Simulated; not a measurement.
A set of 12 reactions (hydrogenolysis), with CCSD(T)/CBS values in kJ/mol:

| reaction | ΔE |
| --- | --- |
| `BC(B)(C)O` + H₂ → `BC(B)C` + H₂O | -120.6 |
| `CCCOC(=O)OC` + H₂ → `CCOC(=O)OC` + CH₄ | -67.8 |
| `[CH3][SbH][OH]` + H₂ → `[CH3][SbH2]` + H₂O | -12.5 |
| `[CH3][In]([SH])[SH]` + H₂ → `[SH][InH][SH]` + CH₄ | -34.6 |
| `O=CB[SiH3]` + H₂ → `BC=O` + SiH₄ | -30.1 |
| `N=C=C(O)F` + H₂ → `N=C=CF` + H₂O | -96.6 |
| `C#CB(F)F` + H₂ → `C#CBF` + H–F | 127.3 |
| `CCB1CC1` + H₂ → `CB1CC1` + CH₄ | -80.2 |
| `O=[CH][Al]([OH])[SiH3]` + H₂ → `O=[CH][AlH][OH]` + SiH₄ | -12.4 |
| `BC#CN` + H₂ → `BC#C` + NH₃ | -52.8 |
| `[Br][Al]1[CH2]O[CH2]1` + H₂ → `[CH2]1O[CH2][AlH]1` + HBr | 158.2 |
| `C[Se]C` + H₂ → `C[SeH]` + CH₄ | -66.1 |

Isolated molecules relaxed with PBE0-D4/def2-TZVP; ΔE leaves out vibrations. CCSD(T)/CBS adds triple-zeta CCSD(T) − MP2 to the extrapolated MP2 energy (def2 sets, frozen cores). This one scheme is used for every species. Functionals use def2-TZVPP. B3LYP here is the variant with VWN-RPA as its local correlation; programs differ in this. def2 core potentials past Kr. For Br, In, Sb, Se outer-core shells are correlated without core-valence functions, which leaves a few kJ/mol of doubt a bond. Scalar relativity is left out up to krypton. One conformer a species, not always the lowest. Close contacts that the SMILES don't draw, and that count in the energies: O···Al 2.36 Å in `[Br][Al]1[CH2]O[CH2]1`; Al···O 2.40 Å in `[CH2]1O[CH2][AlH]1`.

**Question.** Give the mean, mean absolute and largest difference (level minus CCSD(T)/CBS, kJ/mol) for: B3LYP-D4, B2PLYP, PBE, r2SCAN, PBE0, B3LYP, MP2/def2-TZVPP, SCS-MP2/def2-TZVPP, CCSD(T)/def2-TZVPP, HF/def2-QZVPP, MP2/def2-QZVPP, SCS-MP2/def2-QZVPP, MP2/CBS(def2), CCSD/CBS(def2). (An estimate is asked.)

**Answer.** Computed: 
```
             level   mean  mean absolute  largest
          B3LYP-D4    1.8            6.2     25.8
            B2PLYP   -2.0            5.9     12.8
               PBE    5.9           10.5     37.4
            r2SCAN    6.3            9.8     31.7
              PBE0    0.6            8.5     28.2
             B3LYP   -4.2            9.6     21.3
    MP2/def2-TZVPP    2.5            4.0      8.2
SCS-MP2/def2-TZVPP   -1.9            3.0    -10.4
CCSD(T)/def2-TZVPP   -0.8            2.8     -7.3
     HF/def2-QZVPP  -19.9           20.4    -46.7
    MP2/def2-QZVPP    2.9            3.8      9.1
SCS-MP2/def2-QZVPP   -1.6            3.1     -9.2
     MP2/CBS(def2)    3.3            4.0     10.7
    CCSD/CBS(def2)   -4.7            4.7    -10.1
```

The largest T1 diagnostic in the set is 0.021, for `BC=O` (customary mark 0.02).

CCSD(T)/CBS is a level of theory with its own doubt, and the functionals carry their triple-zeta basis error, so these figures describe this set and don't rank the functionals.

Wall times of runs on species here (2 to 18 atoms): PBE0-D4/def2-TZVPP single point (31 runs), 0.05 to 3.9 s each on 2 to 4 threads, plus one NVIDIA H100 GPU for 2 of the runs; B3LYP-D4/def2-TZVPP single point (31 runs), 0.1 to 7.5 s each on 2 to 4 threads, plus one NVIDIA H100 GPU for 2 of the runs; CCSD(T)/def2-QZVPP single point (8 runs), 0.15 to 12 s each on 2 threads, plus one NVIDIA H100 GPU for one of the runs; PBE0-D4/def2-TZVP relaxation (31 runs), 0.15 to 73 s each on 2 to 4 threads, plus one NVIDIA H100 GPU for 2 of the runs; CCSD(T)/def2-TZVPP single point (31 runs), 0.1 s to 9.4 min each on 2 to 4 threads, plus one NVIDIA H100 GPU for 3 of the runs; PBE0-D4/def2-TZVP vibrational analysis (27 runs), 0.15 s to 3.3 min each on 2 to 4 threads. They ran on various AMD EPYC, Arm Neoverse and Intel Xeon processors (where recorded). Some hosts and some GPUs were shared, so the times are rough. The program was a development build.
